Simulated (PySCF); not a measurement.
Orbital gap (eV) of eight silicon and germanium compounds: PBE beside ωB97X, computed with PySCF for isolated molecules in the bases named; differences from unrounded values. The eight are the first of their class met in an unordered collection, after screening for sound electronic states; none was chosen by its value. Each molecule has one DFT geometry for both levels.

```json
[
 {"molecule": "C3H9NSi2, SMILES CC1=N[C@@H]([SiH3])[SiH2]1", "basis": "def2-TZVP", "ωB97X": "10.75", "PBE": "3.75", "difference": "-7.00"},
 {"molecule": "C₂H₈N₂Si₂, SMILES CN[Si@H]1C=N[SiH2]1", "basis": "def2-TZVP", "ωB97X": "9.96", "PBE": "…", "difference": "…"},
 {"molecule": "C₂H₇ClOSi₂, SMILES [SiH3]C(=C)[Si@H](O)Cl", "basis": "def2-TZVP", "ωB97X": "11.60", "PBE": "…", "difference": "…"},
 {"molecule": "Si(H)(F)2(OMe) (CH₄F₂OSi), SMILES CO[SiH](F)F", "basis": "def2-TZVP", "ωB97X": "14.80", "PBE": "7.66", "difference": "-7.14"},
 {"molecule": "Si(CCH)(Cl)2(H) (C₂H₂Cl₂Si), SMILES C#C[SiH](Cl)Cl", "basis": "def2-TZVP", "ωB97X": "12.36", "PBE": "…", "difference": "…"},
 {"molecule": "Si(H)(F)(Cl)(Et) (C₂H₆ClFSi), SMILES Cl[SiH](F)CC", "basis": "def2-TZVP", "ωB97X": "13.78", "PBE": "7.03", "difference": "-6.75"},
 {"molecule": "C3H6F2Si, SMILES F[SiH2]C1(F)CC1", "basis": "def2-TZVP", "ωB97X": "12.69", "PBE": "5.85", "difference": "-6.83"},
 {"molecule": "C2H12N2Si2, SMILES C[SiH2]CN[SiH2]N", "basis": "def2-TZVP", "ωB97X": "11.40", "PBE": "5.02", "difference": "-6.38"}
]
```

Problem. Fill in the missing entries. (An estimate is asked for; the answer gives what the named calculation found.)

Solution. 
- Si(CCH)(Cl)2(H) (C₂H₂Cl₂Si), SMILES C#C[SiH](Cl)Cl, PBE: 5.61
- Si(CCH)(Cl)2(H) (C₂H₂Cl₂Si), SMILES C#C[SiH](Cl)Cl, difference: -6.75
- C₂H₇ClOSi₂, SMILES [SiH3]C(=C)[Si@H](O)Cl, PBE: 4.81
- C₂H₇ClOSi₂, SMILES [SiH3]C(=C)[Si@H](O)Cl, difference: -6.79
- C₂H₈N₂Si₂, SMILES CN[Si@H]1C=N[SiH2]1, PBE: 3.01
- C₂H₈N₂Si₂, SMILES CN[Si@H]1C=N[SiH2]1, difference: -6.95

PBE lies below ωB97X in 8 and above it in 0 of the eight; the mean signed difference is -6.82 and the largest -7.14 eV.
